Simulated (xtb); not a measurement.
Here is a job for xtb.
```
$ xtb mol.xyz --gfn 2 --chrg 1 --uhf 1 --gbsa acetonitrile --json

# file mol.xyz
7

C      1.29842590    -0.00034985    -0.00013940
C     -0.00000000    -0.00000000    -0.00000000
C     -1.29842590     0.00034985     0.00013940
H      1.89077598    -0.73460745    -0.54286750
H      1.89128809     0.73358839     0.54246146
H     -1.89081536     0.88870580    -0.21072798
H     -1.89124871    -0.88768675     0.21113402
```

Problem. What does this run give for the partial charges in atom order, total energy?

Solution. 
| Property | Value |
|---|---|
| partial charges in atom order | C1 -0.04, C2 0.13, C3 -0.04, H4 0.24, H5 0.24, H6 0.24, H7 0.24 |
| total energy | -7.9528 Eh |
